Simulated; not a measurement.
Results of a calculation; reference values are marked as such.
All-electron atom: Ds87+ in [Ar] 3d5. Code: a radial shooting solver on a logarithmic mesh with Libxc functionals. Model: scalar-relativistic Kohn-Sham, PBEsol, spin-polarised, spherical densities, finite nucleus; open shells are filled with parallel spins first (spin-orbit coupling, left out, can overturn this in heavy ions); Fermi nuclear charge, rms radius 6.05 fm (estimated from 0.836 A^(1/3) + 0.57 fm).

Normalised radial functions P(r) = r R(r), r in bohr:

```
   r/bohr * 3s down, o 3p up (the largest magnitude, 3.43, reaches the edge; | marks zero, & curves that meet)
 0.001475                             |o       *
 0.001816                             |o        *
 0.002254                             |o         *
 0.002797                             | o        *
 0.003444                             | o        *
 0.004274                             |  o       *
 0.005305                             |   o     *
 0.006531                             |    o  *
 0.008106                             |    * o
  0.01006                             |*       o
  0.01239                          *  |          o
  0.01537                     *       |            o
  0.01908                 *           |              o
  0.02349              *              |               o
  0.02916             *               |              o
  0.03618                *            |          o
  0.04455                       *     |    o
  0.05529                         o   |    *
  0.06862               o             |                *
  0.08449       o                     |                        *
   0.1049   o                         |                          *
   0.1301      o                      |                      *
   0.1602            o                |              *
   0.1989                    o        |      *
   0.2468                         o   | *
   0.3039                            o|*
   0.3771                             &
```

3s down: eigenvalue -16714.2 eV, 2 radial nodes at r = 0.0108, 0.0500 bohr, <r> = 0.108 bohr, 90 % of the charge inside 0.158 bohr. 3p up: eigenvalue -14320.9 eV, 1 radial node at r = 0.0505 bohr, <r> = 0.115 bohr, 90 % of the charge inside 0.171 bohr.

Timing: the run behind this took 0.1 s (wall time) on one thread (processor not recorded).
